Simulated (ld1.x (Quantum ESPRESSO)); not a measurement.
Building the PAW potential for antimony (PBE, scalar-relativistic).

Input for ld1.x (Quantum ESPRESSO) 7.5:

```
&input
   title='Sb', zed=51., rel=1, dft='PBE', iswitch=3,
   config='[Kr] 4d10 5s2 5p3 5d-2',
   nld=3, rlderiv=2.60, eminld=-3.0, emaxld=5.0, deld=0.02
 /
 &inputp
   pseudotype=3, lpaw=.true., tm=.true., lloc=-1, rcloc=1.40,
   nlcc=.false.,
   which_augfun='PSQ', rmatch_augfun_nc=.true.,
   file_pseudopw='Sb.UPF', file_wfcaegen='ae.wfc', file_wfcncgen='nc.wfc', file_beta='beta', file_chi='chi', file_wfcusgen='us.wfc'
 /
6
5S  1  0   2.00   0.00  1.70  2.20  0.0
5S  1  0   0.00   3.55  1.70  2.20  0.0
5P  2  1   3.00   0.00  1.85  2.40  0.0
5P  2  1   0.00   1.30  1.85  2.40  0.0
5D  3  2  -2.00   0.05  1.55  1.85  0.0
5D  3  2  -2.00   1.20  1.55  1.85  0.0
 &test
   configts(1)='5s2 5p3'
 /
```

Command:

```bash
ld1.x < Sb.in > Sb.out
```

Output (shortened: banner, matrices, multipoles, cross overlaps and the repeated all-electron block are left out):

```
Program LD1 v.7.5
     --------------------------- All-electron run ----------------------------

     Sb
     scalar relativistic calculation

     atomic number is 51.00
     dft =PBE   lsd =0 sic =0 latt =0  beta=0.20 tr2=1.0E-14
     Exchange-correlation= PBE
                           (   1   4   3   4   0   0   0)
     mesh =1243 r(mesh) =  98.80758 a.u. xmin = -7.00 dx = 0.01250
     1 Ry =  13.60569312 eV, c = 137.03599908

     n l     nl                  e(Ry)          e(Ha)          e(eV)
     1 0     1S 1( 2.00)     -2227.4355     -1113.7177    -30305.8032
     2 0     2S 1( 2.00)      -338.9497      -169.4749     -4611.6462
     2 1     2P 1( 6.00)      -304.2841      -152.1420     -4139.9956
     3 0     3S 1( 2.00)       -66.4523       -33.2262      -904.1302
     3 1     3P 1( 6.00)       -55.1533       -27.5766      -750.3986
     4 0     4S 1( 2.00)       -10.9391        -5.4696      -148.8341
     4 1     4P 1( 6.00)        -7.4812        -3.7406      -101.7871
     3 2     3D 1(10.00)       -37.9157       -18.9579      -515.8696
     4 2     4D 1(10.00)        -2.4628        -1.2314       -33.5079
     5 0     5S 1( 2.00)        -0.9430        -0.4715       -12.8305
     5 1     5P 1( 3.00)        -0.3548        -0.1774        -4.8278

     final scf error:  9.1E-15 reached in  25 iterations

     Etot =  -12962.908074 Ry,   -6481.454037 Ha, -176369.349231 eV

     Ekin =   13558.029934 Ry,    6779.014967 Ha,  184466.394641 eV
     Encl =  -31351.634012 Ry,  -15675.817006 Ha, -426560.711266 eV
     Eh   =    5170.905808 Ry,    2585.452904 Ha,   70353.757594 eV
     Exc  =    -340.209805 Ry,    -170.104902 Ha,   -4628.790199 eV

     normalization and overlap integrals

     s(1S/1S) =  1.000000  <r> =   0.0284  <r2> =    0.0011  r(max) =   0.0184
     s(2S/2S) =  1.000000  <r> =   0.1226  <r2> =    0.0177  r(max) =   0.1034
     s(2P/2P) =  1.000000  <r> =   0.1071  <r2> =    0.0140  r(max) =   0.0826
     s(3S/3S) =  1.000000  <r> =   0.3305  <r2> =    0.1249  r(max) =   0.2991
     s(3P/3P) =  1.000000  <r> =   0.3288  <r2> =    0.1254  r(max) =   0.2918
     s(4S/4S) =  1.000000  <r> =   0.7908  <r2> =    0.7072  r(max) =   0.7266
     s(4P/4P) =  1.000000  <r> =   0.8523  <r2> =    0.8293  r(max) =   0.7639
     s(3D/3D) =  1.000000  <r> =   0.3054  <r2> =    0.1106  r(max) =   0.2449
     s(4D/4D) =  1.000000  <r> =   1.0302  <r2> =    1.2548  r(max) =   0.8442
     s(5S/5S) =  1.000000  <r> =   2.2266  <r2> =    5.6485  r(max) =   1.9025
     s(5P/5P) =  1.000000  <r> =   2.9196  <r2> =    9.9411  r(max) =   2.3530

     ------------------------ End of All-electron run ------------------------

     --------------------- Generating PAW atomic setup --------------------

      Generating local potential from pseudized AE potential:
      Matching radius rcloc =   1.4000

      Local pseudo, rcloc= 1.409 Estimated cut-off energy=    12.61 Ry

      Computing core charge for PAW:

       r > 1.62 : true rho core
       r < 1.62 : rho core = a sin(br)/r    a=   4.78  b=   1.67

      Integrated core pseudo-charge :   5.96
      Wfc-us  5S rcutus= 2.210  Estimated cut-off energy=     9.64 Ry
      Wfc-us  5S rcutus= 2.210  Estimated cut-off energy=    20.36 Ry
      Wfc-us  5P rcutus= 2.383  Estimated cut-off energy=    13.23 Ry
      Wfc-us  5P rcutus= 2.383  Estimated cut-off energy=    17.17 Ry
      Wfc-us  5D rcutus= 1.856  Estimated cut-off energy=    62.43 Ry
      Wfc-us  5D rcutus= 1.856  Estimated cut-off energy=    29.17 Ry

     Required augmentation: PSQ   radius:    2.400000

     Q pseudized with Bessel functions
     Expected ecutrho=     169.9047 due to l1=  2   l2=  2

     Estimated PAW energy = -347.353405 Ryd

     ------------------- End of pseudopotential generation -------------------

     Computing logarithmic derivative in   2.58427
     Computing logarithmic derivative in   2.58427
     Computing the partial wave expansion
     R is outside the sphere for l=    0 j= 0.00
     R is outside the sphere for l=    0 j= 0.00
     R is outside the sphere for l=    1 j= 0.00
     R is outside the sphere for l=    1 j= 0.00
     R is outside the sphere for l=    2 j= 0.00
     R is outside the sphere for l=    2 j= 0.00

     ---------------------- Testing the pseudopotential ----------------------

     Sb
     scalar relativistic calculation

     atomic number is 51.00   valence charge is  5.00
     dft = SLA  PW   PBX  PBC   lsd =0 sic =0 latt =0  beta=0.20 tr2=1.0E-14
     mesh =1243 r(mesh) =  98.80758 xmin = -7.00 dx = 0.01250

     n l     nl             e AE (Ry)        e PS (Ry)    De AE-PS (Ry)
     1 0     5S   1( 2.00)       -0.94302       -0.94253       -0.00049
     2 1     5P   1( 3.00)       -0.35484       -0.35454       -0.00030

     eps = 2.3E-15  iter = 22

     Etot =  -12962.908074 Ry,   -6481.454037 Ha, -176369.349231 eV
     Etotps =  -347.351419 Ry,    -173.675709 Ha,   -4725.956810 eV

     Ekin =      24.231865 Ry,      12.115932 Ha,     329.691316 eV
     Encl =     -39.963847 Ry,     -19.981924 Ha,    -543.735843 eV
     Ehrt =       8.588524 Ry,       4.294262 Ha,     116.852820 eV
     Ecxc =    -340.207960 Ry,    -170.103980 Ha,   -4628.765103 eV

     ---------------------- End of pseudopotential test ----------------------
```

Note: ghost state, extra bound levels that the all-electron valence spectrum of the same l lacks: s at -155.7 eV (d not tested). A true bound ghost makes a file unfit for plane-wave use. Its overlap operator is not positive definite in a basis up to 400 Ry (lowest eigenvalue d -0.18), so the file is unfit for use: the generalised eigenproblem breaks down once the basis is large enough, and its test numbers describe a broken file.

Generation and configuration tests took about 4.5 s on one core of a shared server CPU.

Transferability test of the new file with ld1.x, input:

```
&input
   title='Sb', zed=51., rel=1, dft='PBE', iswitch=2,
   config='[Kr] 4d10 5s2 5p3 5d-2'
 /
 &test
   file_pseudo='Sb.UPF', nconf=8,
   configts(1)='5s2 5p3',
   configts(2)='5s2 5p2',
   configts(3)='5s2 5p1',
   configts(4)='5s2 5p0',
   configts(5)='5s1 5p0',
   configts(6)='5s1 5p4',
   configts(7)='5s2 5p3.3',
   configts(8)='5s1 5p3'
 /
```

```bash
ld1.x < Sb.test.in > Sb.test.out
```

Pseudopotential blocks of its output, shortened (energy terms left out; the distinct warnings before each block abridged to one line each):

```
     ---------------------- Testing the pseudopotential ----------------------

     n l     nl             e AE (Ry)        e PS (Ry)    De AE-PS (Ry)
     1 0     5S   1( 2.00)       -0.94302       -0.94253       -0.00049
     2 1     5P   1( 3.00)       -0.35484       -0.35454       -0.00030

     eps = 2.3E-15  iter = 22

     Etot =  -12962.908074 Ry,   -6481.454037 Ha, -176369.349231 eV
     Etotps =  -347.351419 Ry,    -173.675709 Ha,   -4725.956810 eV

     ---------------------- End of pseudopotential test ----------------------

          ---------------------- Testing the pseudopotential ----------------------

     n l     nl             e AE (Ry)        e PS (Ry)    De AE-PS (Ry)
     1 0     5S   1( 2.00)       -1.51689       -1.51837        0.00147
     2 1     5P   1( 2.00)       -0.88146       -0.88180        0.00034

     eps = 8.5E-15  iter = 32

     Etot =  -12962.296789 Ry,   -6481.148394 Ha, -176361.032276 eV
     Etotps =  -346.740248 Ry,    -173.370124 Ha,   -4717.641402 eV
     dEtot_ae =       0.611285 Ry
     dEtot_ps =       0.611171 Ry,   Delta E=       0.000114 Ry

     ---------------------- End of pseudopotential test ----------------------

          ---------------------- Testing the pseudopotential ----------------------

     n l     nl             e AE (Ry)        e PS (Ry)    De AE-PS (Ry)
     1 0     5S   1( 2.00)       -2.16204       -2.16940        0.00736  !
     2 1     5P   1( 1.00)       -1.47592       -1.47924        0.00332

     eps = 3.4E-15  iter = 33

     Etot =  -12961.123165 Ry,   -6480.561582 Ha, -176345.064312 eV
     Etotps =  -345.564892 Ry,    -172.782446 Ha,   -4701.649880 eV
     dEtot_ae =       1.784909 Ry
     dEtot_ps =       1.786526 Ry,   Delta E=      -0.001618 Ry

     ---------------------- End of pseudopotential test ----------------------

          ---------------------- Testing the pseudopotential ----------------------

     n l     nl             e AE (Ry)        e PS (Ry)    De AE-PS (Ry)
     1 0     5S   1( 2.00)       -2.85948       -2.87796        0.01849  !
     2 1     5P   1( 0.00)       -2.12122       -2.13099        0.00977  !

     eps = 5.3E-15  iter = 35

     Etot =  -12959.328843 Ry,   -6479.664422 Ha, -176320.651321 eV
     Etotps =  -343.763792 Ry,    -171.881896 Ha,   -4677.144659 eV
     dEtot_ae =       3.579230 Ry
     dEtot_ps =       3.587627 Ry,   Delta E=      -0.008397 Ry

     ---------------------- End of pseudopotential test ----------------------

          Warning: n=2, l=1 expected 0 nodes, found 1
     ---------------------- Testing the pseudopotential ----------------------

     n l     nl             e AE (Ry)        e PS (Ry)    De AE-PS (Ry)
     1 0     5S   1( 1.00)       -3.65910       -3.70696        0.04786  !
     2 1     5P   1( 0.00)       -2.86151       -2.86151        0.00000

     eps = 4.1E-15  iter = 36

     Etot =  -12956.073328 Ry,   -6478.036664 Ha, -176276.357778 eV
     Etotps =  -340.475475 Ry,    -170.237738 Ha,   -4632.404833 eV
     dEtot_ae =       6.834746 Ry
     dEtot_ps =       6.875943 Ry,   Delta E=      -0.041198 Ry

     ---------------------- End of pseudopotential test ----------------------

          ---------------------- Testing the pseudopotential ----------------------

     n l     nl             e AE (Ry)        e PS (Ry)    De AE-PS (Ry)
     1 0     5S   1( 1.00)       -1.00144       -1.00111       -0.00034
     2 1     5P   1( 4.00)       -0.39734       -0.39774        0.00040

     eps = 7.4E-15  iter = 24

     Etot =  -12962.311861 Ry,   -6481.155930 Ha, -176361.237343 eV
     Etotps =  -346.755367 Ry,    -173.377683 Ha,   -4717.847111 eV
     dEtot_ae =       0.596213 Ry
     dEtot_ps =       0.596052 Ry,   Delta E=       0.000161 Ry

     ---------------------- End of pseudopotential test ----------------------

          ---------------------- Testing the pseudopotential ----------------------

     n l     nl             e AE (Ry)        e PS (Ry)    De AE-PS (Ry)
     1 0     5S   1( 2.00)       -0.79002       -0.78941       -0.00061
     2 1     5P   1( 3.30)       -0.21468       -0.21444       -0.00024

     eps = 4.4E-15  iter = 26

     Etot =  -12962.993236 Ry,   -6481.496618 Ha, -176370.507929 eV
     Etotps =  -347.436502 Ry,    -173.718251 Ha,   -4727.114421 eV
     dEtot_ae =      -0.085163 Ry
     dEtot_ps =      -0.085083 Ry,   Delta E=      -0.000080 Ry

     ---------------------- End of pseudopotential test ----------------------

          ---------------------- Testing the pseudopotential ----------------------

     n l     nl             e AE (Ry)        e PS (Ry)    De AE-PS (Ry)
     1 0     5S   1( 1.00)       -1.57755       -1.58020        0.00265
     2 1     5P   1( 3.00)       -0.92940       -0.93166        0.00225

     eps = 9.2E-15  iter = 18

     Etot =  -12961.654969 Ry,   -6480.827485 Ha, -176352.299875 eV
     Etotps =  -346.097396 Ry,    -173.048698 Ha,   -4708.894967 eV
     dEtot_ae =       1.253105 Ry
     dEtot_ps =       1.254022 Ry,   Delta E=      -0.000918 Ry

     ---------------------- End of pseudopotential test ----------------------
```
